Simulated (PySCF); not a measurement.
## NMR parameters of Cu(hfac)(PH3)

Cu(hfac)(PH3), C5H4CuF6O2P, point group C1.

Cartesian coordinates in Å; atom numbers follow the order of the lines, from 1:
```xyz
19

Cu   -0.8561   -1.2884    0.8660
O     0.7573   -1.2508   -0.2879
C     1.2112   -0.2017   -0.7940
C     2.4697   -0.4369   -1.6451
F     2.2118   -1.3226   -2.6047
F     3.4454   -0.9277   -0.8820
F     2.9238    0.6748   -2.2245
C     0.7259    1.1085   -0.6747
C    -0.4056    1.4286    0.0892
C    -0.8617    2.8954    0.1320
F    -2.1056    2.9949   -0.3324
F    -0.0879    3.7026   -0.5931
F    -0.8537    3.3396    1.3864
O    -1.1313    0.6696    0.7681
H     1.2446    1.9071   -1.1986
P    -1.9227   -2.9186    1.8061
H    -1.2093   -3.9939    2.3984
H    -2.7915   -3.6977    0.9979
H    -2.8271   -2.6894    2.8773
```

GIAO calculations in PySCF on the PBE0-D3(BJ)/def2-SVP structure: isolated species, non-relativistic, equivalent atoms averaged; basis pcSseg-1 (pcSseg-2 on Cu).

**Question.** Give the isotropic shieldings (ppm) with B3LYP, PBE, PBE0.

**Answer.** 
```csv
atoms,environment,B3LYP,PBE,PBE0
Cu1,"Cu bonded to 2 O, P",719,390,761
P16,"phosphorus bonded to Cu, 3 H",521.8,530.8,543.6
F5/F6/F7/F11/F12/F13,fluorine bonded to C,265.0,252.3,268.8
O2/O14,"oxygen bonded to C, Cu",-30.1,-28.2,-24.4
C3/C9,"carbon bonded to 2 C, O",-6.4,0.8,-0.5
C4/C10,"carbon bonded to C, 3 F",54.6,52.4,61.9
C8,"carbon bonded to 2 C, H",86.3,86.5,91.7
H15,hydrogen on a carbon bonded to 2 C,25.05,24.78,24.84
H17/H18/H19,hydrogen on a phosphorus bonded to Cu,27.72,27.21,27.56
HOMO–LUMO gap (eV),–,4.49,2.52,4.94
```

**Question.** And the chemical shifts, against references computed in the same way?

**Answer.** 
```csv
atoms,"nucleus, reference",B3LYP,PBE,PBE0
P16,"³¹P, H3PO4",-224.4,-235.2,-233.5
F5/F6/F7/F11/F12/F13,"¹⁹F, CFCl3",-93.0,-107.5,-91.6
O2/O14,"¹⁷O, H2O",364.1,362.8,358.9
C3/C9,"¹³C, TMS",185.6,179.2,184.9
C4/C10,"¹³C, TMS",124.6,127.6,122.5
C8,"¹³C, TMS",93.0,93.5,92.7
H15,"¹H, TMS",6.33,6.42,6.43
H17/H18/H19,"¹H, TMS",3.67,3.98,3.71
```

**Question.** Which part of the shielding of Cu1 depends on the functional?

**Answer.** Diamagnetic: B3LYP 2412, PBE 2412, PBE0 2412 ppm; paramagnetic: B3LYP -1693, PBE -2022, PBE0 -1651 ppm. The diamagnetic part, set mainly by inner electrons, hardly moves; the paramagnetic part goes with low-lying magnetically allowed excitations and carries the spread.

Unscaled 19F shifts against computed CFCl3 carry errors that often reach 10 to 50 ppm. Unscaled 17O shifts of doubly bonded oxygen tend to come out too high, by tens of ppm or more. Experimental scales use liquid or dissolved standards, which lie at an offset from isolated H2O (liquid H2O: subtract about 36 ppm) and H3PO4.

Wall time of the runs with 19 atoms in the input: B3LYP/pcSseg-1 Cu:pcSseg-2 NMR shielding, 44 s; PBE0/pcSseg-1 Cu:pcSseg-2 NMR shielding, 60 s; PBE/pcSseg-1 Cu:pcSseg-2 NMR shielding, 60 s. They ran on 2 threads of AMD EPYC 9R45. Each time covers all that its run computed. The hosts were shared with other jobs, which can slow a run.
